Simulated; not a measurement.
Calculated with an electronic-structure code (gas phase, PBE0-D4/def2-TZVP geometries, no zero-point term in ΔE). CCSD(T)/CBS adds triple-zeta CCSD(T) − MP2 to the extrapolated MP2 energy (def2 sets, frozen cores). This one scheme is used for every species. Functionals use def2-TZVPP. Elements past krypton have def2 core potentials. For Mo outer-core shells are correlated without core-valence functions, which leaves a few kJ/mol of doubt a bond. One conformer a species, not always the lowest.

Reaction (formal exchange of groups at a Mo–N bond): `[NH2][Mo](=[O])(=[O])[OH]` + CH₄ → `[CH3][Mo](=[O])(=[O])[OH]` + NH₃

Q: Is it downhill or uphill in electronic energy at CCSD(T)/CBS, and by how much? (Estimate.)

A: the program gave: Uphill: ΔE = +17.4 kcal/mol.

Q: What do these levels give: revPBE-D4, r2SCANh-D4, BLYP, HF/def2-SVP, MP2/def2-TZVPP, CCSD/CBS(def2)? (An estimate is asked.)

A: The calculation gave: revPBE-D4 19.6, r2SCANh-D4 19.7, BLYP 20.5, HF/def2-SVP 20.4, MP2/def2-TZVPP 18.9, CCSD/CBS(def2) 16.9 kcal/mol.

Largest T1 diagnostic among the species: 0.025, so the coupled-cluster value is less sure than usual.

From r2SCAN to r2SCAN0 (25 % exact exchange), in def2-TZVPP and without D4, ΔE moves by −0.9 kcal/mol. Leaving LDA and LC-ωPBE aside and taking each functional with its dispersion term where it has one, the values, not all of them listed here, spread over 2.2 kcal/mol, from ωB97M-V to BLYP-D4. LDA lies +0.8 kcal/mol from PBE without D4. At CCSD(T), def2-SVP lies +3.3 kcal/mol from the extrapolated value and def2-TZVPP +0.4 kcal/mol.

Wall-clock times of runs on species here (4 to 9 atoms): LC-wPBE/def2-TZVPP single point, 0.75 s on 2 threads; PBE-D4/def2-TZVPP single point (4 runs), 0.3 to 2.2 s each on 2 to 4 threads; CCSD(T)/def2-SVP single point (4 runs), 0.2 to 9 s each on 2 to 4 threads; CCSD(T)/def2-TZVPP single point (4 runs), 0.55 s to 3.2 min each on 2 to 4 threads. They ran on AMD EPYC 7R13 or Intel Xeon at 2.8 GHz (where recorded). Some hosts were shared, and the program was a development build.
